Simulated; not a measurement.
C2H9GeN (`CC[NH][GeH3]`), relaxed with RKS PBE-D4/def2-SVP in the Gaussian-basis code of the program from a rough embedded geometry. The force threshold is 0.03 eV/Å; the program also tests the step.

The species carries charge 0 and has multiplicity 1.

Start:

```xyz
13

C     0.471   -1.564    1.067
C     0.425   -0.210    0.512
N    -0.477   -0.202   -0.635
Ge   -0.560    1.574   -1.323
H    -0.506   -1.950    1.438
H     1.218   -1.653    1.944
H     0.829   -2.314    0.312
H     1.405    0.097    0.209
H     0.097    0.506    1.352
H    -1.455   -0.327   -0.248
H    -1.483    1.617   -2.518
H     0.917    1.905   -1.848
H    -0.881    2.521   -0.262
```

```tsv
step	energy (eV)	largest force (eV/Å)	largest move (Å)
1	-60205.1017	2.640	0.000
2	-60205.4467	0.957	0.124
3	-60205.4872	0.570	0.200
4	-60205.5206	0.230	0.061
5	-60205.5281	0.150	0.065
6	-60205.5296	0.060	0.111
7	-60205.5310	0.030	0.036
```

End:

```xyz
13

C     0.507   -1.661    1.058
C     0.401   -0.191    0.651
N    -0.497   -0.017   -0.487
Ge   -0.522    1.610   -1.380
H    -0.482   -2.054    1.378
H     1.207   -1.792    1.907
H     0.856   -2.279    0.206
H     1.408    0.179    0.351
H     0.115    0.416    1.550
H    -1.439   -0.368   -0.281
H    -1.579    1.490   -2.507
H     0.899    1.820   -1.963
H    -0.873    2.846   -0.484
```

Hardware: 2 threads of an AMD EPYC 7R13 on a shared host. Wall time 19 s, peak host memory 0.44 GiB.
